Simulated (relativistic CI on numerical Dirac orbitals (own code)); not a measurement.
Inner-shell lines of Ac⁶⁵⁺

Calculated at this level of theory: Dirac-Coulomb-Breit CI, separate exchange-only KLI orbitals for each configuration, model QED, valence Slater integrals scaled by 0.85 (own radial code, finite nucleus).

CI space (outside the closed core 2s2 2p6 3s2 3p6): 1s²3d⁶, 1s3d⁶4p. Levels of other configurations are missing.

The table holds the strongest lines. The upper levels have an inner-shell vacancy. Auger decay, open to those above the ionisation limit, is not computed, and radiative decays to configurations outside the model are missing too. Absolute energies can be off by a few tenths of a per cent, and at this charge the scaling can make term splittings too narrow, so close lines can change order. LS names give the leading component, which can be well under half, for lower levels too. Brackets number the levels in order of energy.

| λ (Å) | Upper | Lower | A (s⁻¹) | gA (s⁻¹) |
| --- | --- | --- | --- | --- |
| 0.116016 | 1s3d⁶4p ³I°7 [49] | 1s²3d⁶ ³H6 [7] | 1.61e+15 | 2.42e+16 |
| 0.116007 | 1s3d⁶4p ³I°7 [116] | 1s²3d⁶ ¹I6 [21] | 1.62e+15 | 2.43e+16 |
| 0.116006 | 1s3d⁶4p ³H°6 [115] | 1s²3d⁶ ³H5 [20] | 1.45e+15 | 1.89e+16 |
| 0.116002 | 1s3d⁶4p ³G°5 [149] | 1s²3d⁶ ³F4 [27] | 1.61e+15 | 1.77e+16 |
| 0.115995 | 1s3d⁶4p ³G°5 [250] | 1s²3d⁶ ¹G4 [31] | 1.61e+15 | 1.78e+16 |
| 0.115682 | 1s3d⁶4p ³F°4 [95] | 1s²3d⁶ ³F4 [1] | 3.42e+15 | 3.07e+16 |
| 0.115682 | 1s3d⁶4p ³D°3 [104] | 1s²3d⁶ ³P2 [2] | 3.38e+15 | 2.36e+16 |
| 0.115681 | 1s3d⁶4p ³G°5 [96] | 1s²3d⁶ ³F4 [1] | 3.23e+15 | 3.55e+16 |
| 0.115673 | 1s3d⁶4p ³G°5 [190] | 1s²3d⁶ ³G5 [8] | 2.05e+15 | 2.26e+16 |
| 0.115672 | 1s3d⁶4p ⁵F°5 [176] | 1s²3d⁶ ⁵D4 [4] | 3.09e+15 | 3.40e+16 |
| 0.115672 | 1s3d⁶4p ³G°4 [234] | 1s²3d⁶ ³F3 [14] | 2.44e+15 | 2.19e+16 |
| 0.115672 | 1s3d⁶4p ³H°6 [193] | 1s²3d⁶ ³G5 [8] | 2.55e+15 | 3.32e+16 |
| 0.115671 | 1s3d⁶4p ³I°7 [192] | 1s²3d⁶ ³H6 [7] | 2.98e+15 | 4.47e+16 |
| 0.115671 | 1s3d⁶4p ³G°3 [212] | 1s²3d⁶ ³D3 [10] | 2.63e+15 | 1.84e+16 |
| 0.115671 | 1s3d⁶4p ³G°3 [210] | 1s²3d⁶ ³F2 [9] | 2.87e+15 | 2.01e+16 |
| 0.115671 | 1s3d⁶4p ³H°5 [233] | 1s²3d⁶ ¹G4 [12] | 3.03e+15 | 3.33e+16 |
| 0.11567 | 1s3d⁶4p ³F°4 [213] | 1s²3d⁶ ³D3 [10] | 2.75e+15 | 2.48e+16 |
| 0.115668 | 1s3d⁶4p ³H°6 [195] | 1s²3d⁶ ³H6 [7] | 1.96e+15 | 2.55e+16 |
| 0.115666 | 1s3d⁶4p ⁵D°3 [271] | 1s²3d⁶ ⁵D2 [16] | 3.07e+15 | 2.15e+16 |
| 0.115665 | 1s3d⁶4p ³F°4 [280] | 1s²3d⁶ ³H4 [18] | 2.01e+15 | 1.81e+16 |
| 0.115663 | 1s3d⁶4p ³G°5 [347] | 1s²3d⁶ ³F4 [27] | 3.25e+15 | 3.58e+16 |
| 0.115663 | 1s3d⁶4p ³H°6 [294] | 1s²3d⁶ ³H5 [20] | 2.50e+15 | 3.25e+16 |
| 0.115663 | 1s3d⁶4p ⁵F°4 [295] | 1s²3d⁶ ⁵D3 [19] | 2.12e+15 | 1.91e+16 |
| 0.115662 | 1s3d⁶4p ³G°5 [289] | 1s²3d⁶ ³H4 [18] | 2.38e+15 | 2.62e+16 |
| 0.115662 | 1s3d⁶4p ³F°3 [296] | 1s²3d⁶ ⁵D3 [19] | 2.82e+15 | 1.97e+16 |
| 0.115662 | 1s3d⁶4p ¹K°7 [303] | 1s²3d⁶ ¹I6 [21] | 3.02e+15 | 4.53e+16 |
| 0.115662 | 1s3d⁶4p ³G°5 [298] | 1s²3d⁶ ³H5 [20] | 1.72e+15 | 1.89e+16 |
| 0.115662 | 1s3d⁶4p ³H°4 [326] | 1s²3d⁶ ¹G4 [24] | 2.43e+15 | 2.19e+16 |
| 0.11566 | 1s3d⁶4p ³H°5 [330] | 1s²3d⁶ ¹G4 [24] | 2.68e+15 | 2.95e+16 |
| 0.11566 | 1s3d⁶4p ³G°4 [324] | 1s²3d⁶ ³F3 [22] | 2.20e+15 | 1.98e+16 |
| 0.11566 | 1s3d⁶4p ³F°4 [349] | 1s²3d⁶ ³F4 [27] | 2.81e+15 | 2.53e+16 |
| 0.115659 | 1s3d⁶4p ¹F°3 [359] | 1s²3d⁶ ¹D2 [28] | 3.01e+15 | 2.11e+16 |
| 0.115658 | 1s3d⁶4p ¹I°6 [312] | 1s²3d⁶ ¹I6 [21] | 2.22e+15 | 2.89e+16 |
| 0.115653 | 1s3d⁶4p ³G°5 [375] | 1s²3d⁶ ¹G4 [31] | 1.74e+15 | 1.91e+16 |
| 0.115651 | 1s3d⁶4p ³G°4 [391] | 1s²3d⁶ ³F3 [33] | 2.82e+15 | 2.53e+16 |

The run behind this took 0.4 s of wall time on one thread (processor not recorded).
